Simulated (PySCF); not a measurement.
Cl3H3Si2, SMILES [Si](Cl)([SiH3])(Cl)Cl. Atoms are numbered in the order given.

```xyz
8

Si     0.0000     0.0000     2.2806
Si     0.0000     0.0000    -0.0527
Cl    -1.6798    -0.9698    -0.7737
Cl     1.6798    -0.9698    -0.7737
Cl     0.0000     1.9396    -0.7737
H     -1.2221     0.7056     2.7561
H      1.2221     0.7056     2.7561
H      0.0000    -1.4112     2.7561
```
Charge 0, spin multiplicity 1.

The structure is a stationary point at B3LYP-D3(BJ)/def2-SVP.

Level of theory: PBE/def2-TZVP (PySCF).

ESP charges are fitted to the potential on shells at 1.4 to 2.0 van der Waals radii. Atomic charges (e):

```tsv
atom	Mulliken	meta-Löwdin	IAO	Löwdin	ESP fit
Si1	0.02	0.17	0.26	0.11	0.11
Si2	0.49	0.72	0.79	-0.83	-0.03
Cl3	-0.18	-0.25	-0.28	0.26	-0.03
Cl4	-0.18	-0.25	-0.28	0.26	-0.03
Cl5	-0.18	-0.25	-0.28	0.26	-0.03
H6	0.01	-0.05	-0.07	-0.02	0.00
H7	0.01	-0.05	-0.07	-0.02	0.00
H8	0.01	-0.05	-0.07	-0.02	0.00
```

Computed Mayer and Wiberg (Löwdin basis) orders of the bonds:
```json
[
 {"bond": "Si1–Si2", "Mayer": "0.92", "Wiberg": "1.13"},
 {"bond": "Si2–Cl3", "Mayer": "1.19", "Wiberg": "1.85"},
 {"bond": "Si2–Cl4", "Mayer": "1.19", "Wiberg": "1.85"},
 {"bond": "Si2–Cl5", "Mayer": "1.19", "Wiberg": "1.85"},
 {"bond": "Si1–H6", "Mayer": "0.93", "Wiberg": "0.95"},
 {"bond": "Si1–H7", "Mayer": "0.93", "Wiberg": "0.95"},
 {"bond": "Si1–H8", "Mayer": "0.93", "Wiberg": "0.95"}
]
```
